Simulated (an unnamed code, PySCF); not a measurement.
H₂AlBr (SMILES [AlH2][Br]), singlet, at a GFN2-xTB geometry (such geometries of metal compounds can be far from the true shape). Base run: PySCF with CASSCF(6,6)/def2-SVP.

PySCF was given this input:
```python
from pyscf import gto, scf, mcscf
import numpy

mol = gto.M(
    atom='''
Al   -0.836494   -1.271356    0.217595
H    -0.412208   -2.322643    1.250431
H    -2.114744   -1.517977   -0.593100
Br    0.382896    0.581950   -0.099602
''',
    basis='def2-svp',
    charge=0,
    spin=0,
    verbose=4,
)

mf = scf.RHF(mol)
mf.kernel()
mc = mcscf.CASSCF(mf, 6, 6)
mc.fix_spin_(ss=0.0)
mc.kernel()
occ = numpy.linalg.eigvalsh(mc.fcisolver.make_rdm1(mc.ci, mc.ncas, mc.nelecas))[::-1]
ss = mc.fcisolver.spin_square(mc.ci, mc.ncas, mc.nelecas)[0]
print('natural occupations', occ.round(4), ' <S^2>', round(ss, 4))
```

Programs used: unnamed code, PySCF; a row that names a program was run with it.

Each row names what was changed in the base input (with any setting that the change needs).

```json
[
 {"change": "base", "ΔE vs base (mEh)": "0.000", "natural occupations": "1.99 1.98 1.98 0.02 0.02 0.02", "<S^2> of the state": "0.00", "outcome": "converged"},
 {"change": "correction = SC-NEVPT2", "ΔE vs base (mEh)": "[?]", "natural occupations": "1.99 1.98 1.98 0.02 0.02 0.02", "<S^2> of the state": "0.00", "outcome": "converged"},
 {"change": "state_average = 2 states", "ΔE vs base (mEh)": "-", "natural occupations": "-", "<S^2> of the state": "-", "outcome": "not converged"},
 {"change": "active space = 10 electrons, 9 orbitals", "ΔE vs base (mEh)": "-20.533", "natural occupations": "2.00 1.99 1.99 1.98 1.97 0.02 0.02 0.02 0.01", "<S^2> of the state": "0.00", "outcome": "converged"},
 {"change": "active space = 2 electrons, 3 orbitals", "ΔE vs base (mEh)": "37.047", "natural occupations": "2.00 0.00 0.00", "<S^2> of the state": "0.00", "outcome": "converged"},
 {"change": "active space = 8 electrons, 9 orbitals", "ΔE vs base (mEh)": "[?]", "natural occupations": "[?]", "<S^2> of the state": "0.00", "outcome": "converged"},
 {"change": "orbitals = fixed (CASCI)", "ΔE vs base (mEh)": "37.921", "natural occupations": "2.00 2.00 2.00 0.00 0.00 0.00", "<S^2> of the state": "0.00", "outcome": "converged"},
 {"change": "orbitals = fixed (CASCI); correction = SC-NEVPT2", "ΔE vs base (mEh)": "[?]", "natural occupations": "2.00 2.00 2.00 0.00 0.00 0.00", "<S^2> of the state": "0.00", "outcome": "converged"},
 {"change": "conv_tol = 1e-5", "ΔE vs base (mEh)": "6.714", "natural occupations": "1.99 1.99 1.98 0.02 0.02 0.01", "<S^2> of the state": "0.00", "outcome": "converged"},
 {"change": "active space = 4 electrons, 3 orbitals", "ΔE vs base (mEh)": "30.634", "natural occupations": "2.00 1.99 0.01", "<S^2> of the state": "0.00", "outcome": "converged"},
 {"change": "code = unnamed; correction = SC-NEVPT2, all electrons", "ΔE vs base (mEh)": "-300.0", "natural occupations": "-", "<S^2> of the state": "-", "outcome": "converged"}
]
```

### Question
Some entries are withheld; supply them.

### Answer

- correction = SC-NEVPT2, ΔE vs base (mEh): -298.3
- active space = 8 electrons, 9 orbitals, ΔE vs base (mEh): -28.959
- active space = 8 electrons, 9 orbitals, natural occupations: 1.99 1.98 1.98 1.97 0.02 0.02 0.02 0.01 0.01
- orbitals = fixed (CASCI); correction = SC-NEVPT2, ΔE vs base (mEh): -293.9

Active orbitals are taken around the Fermi level unless the row says otherwise; CASSCF can end in different local minima, and two programs can end on different orbitals. State-averaged rows give the lowest state.

The unnamed code warned in this series: other orbitals give a lower active-space energy.
